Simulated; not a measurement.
Trial structure: [Li(OH)]+ (intended: bonds Li1–O2, O2–H3), all coordinates scaled by 0.88.

```xyz
3

Li    -0.7545    -0.6430    -0.6263
O      0.1067     0.0960     0.0890
H      0.6478     0.5470     0.5373
```
Charge +1, spin multiplicity 2.

Problem. Where does a relaxation with frozen-core MP2/6-31G, unrestricted as run take it?

Solution. After 7 energy evaluations the energy has fallen by 297.6 kJ/mol and the intended bonds are there. The end point (C∞v): minimum.

Final geometry:
```xyz
3

Li    -1.0262    -0.8720    -0.8516
O      0.1955     0.1659     0.1622
H      0.8307     0.7061     0.6894
```

At the end point <S²> of the reference = 0.75. Frozen core orbitals: 1, fewer than the noble-gas cores hold. Bonds are judged by distance (1.2 times the sum of covalent radii, 1.32 for bridging hydrogen, 1.5 where pieces are held stiffly; atoms across a flat four-ring of two O, N, S or halogen bridges, and doubly bridged s-block atoms, are not joined).
